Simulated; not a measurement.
Values are calculated unless marked as measured or tabulated.
Species: Db4+. Configuration: [Rn] 5f(5/2: 5, 7/2: 8) 6d(3/2: 2, 5/2: 0) (not the ground configuration).

Level of theory: Dirac Kohn-Sham, PBE, spin-unpolarised, spherical densities, finite nucleus; Fermi nuclear charge, rms radius 5.96 fm (estimated from 0.836 A^(1/3) + 0.57 fm) (a radial shooting solver on a logarithmic mesh with Libxc functionals).

Energy parts (eV):
| part | energy |
|---|---|
| total | -1080707.32 |
| kinetic | 1445443.05 |
| electron-nucleus | -2898592.73 |
| Hartree | 389192.31 |
| exchange-correlation | -16749.96 |

Orbitals (lengths in bohr, moments of r in powers of bohr; r(90%) holds 90 % of the orbital's charge):
\begin{tabular}{lrrrr}
orbital & occ. & eigenvalue (eV) & r(90%) & small-component weight \\ \hline
1s1/2 & 2 & -161121.9 & 0.0208 & 1.75e-01 \\
2s1/2 & 2 & -31782.65 & 0.0729 & 4.24e-02 \\
2p1/2 & 2 & -30862.06 & 0.0621 & 4.28e-02 \\
2p3/2 & 4 & -23290.72 & 0.0784 & 3.38e-02 \\
3s1/2 & 2 & -8384.843 & 0.177 & 1.48e-02 \\
3p1/2 & 2 & -7946.264 & 0.169 & 1.49e-02 \\
3p3/2 & 4 & -6142.931 & 0.199 & 1.22e-02 \\
3d3/2 & 4 & -5455.333 & 0.177 & 1.21e-02 \\
3d5/2 & 6 & -5123.434 & 0.185 & 1.15e-02 \\
4s1/2 & 2 & -2332.541 & 0.368 & 5.65e-03 \\
4p1/2 & 2 & -2123.541 & 0.367 & 5.57e-03 \\
4p3/2 & 4 & -1623.379 & 0.423 & 4.54e-03 \\
4d3/2 & 4 & -1295.758 & 0.423 & 4.32e-03 \\
4d5/2 & 6 & -1209.840 & 0.438 & 4.09e-03 \\
4f5/2 & 6 & -778.4368 & 0.425 & 3.74e-03 \\
4f7/2 & 8 & -753.8973 & 0.432 & 3.65e-03 \\
5s1/2 & 2 & -594.0513 & 0.727 & 2.04e-03 \\
5p1/2 & 2 & -504.5663 & 0.750 & 1.94e-03 \\
5p3/2 & 4 & -369.1491 & 0.867 & 1.53e-03 \\
5d3/2 & 4 & -238.3473 & 0.952 & 1.30e-03 \\
5d5/2 & 6 & -218.5268 & 0.991 & 1.22e-03 \\
6s1/2 & 2 & -126.8834 & 1.55 & 5.39e-04 \\
6p1/2 & 2 & -97.8104 & 1.71 & 4.54e-04 \\
6p3/2 & 4 & -73.4944 & 2.04 & 3.18e-04 \\
5f5/2 & 5 & -70.1097 & 1.33 & 7.73e-04 \\
5f7/2 & 8 & -66.6308 & 1.37 & 7.39e-04 \\
6d3/2 & 2 & -40.8562 & 2.73 & 1.80e-04 \\
6d5/2 & 0 & -38.8112 & 2.85 & 1.64e-04 \\
\end{tabular}

The highest occupied level is 6d3/2 at -40.856 eV. Summed over all electrons, <r^2> = 46.06 bohr^2, which gives a Langevin (diamagnetic) susceptibility term of -36.5 x 10^-6 cm^3/mol.

Cost: the calculation behind this needed 0.27 s (wall time) on one thread (processor not recorded).
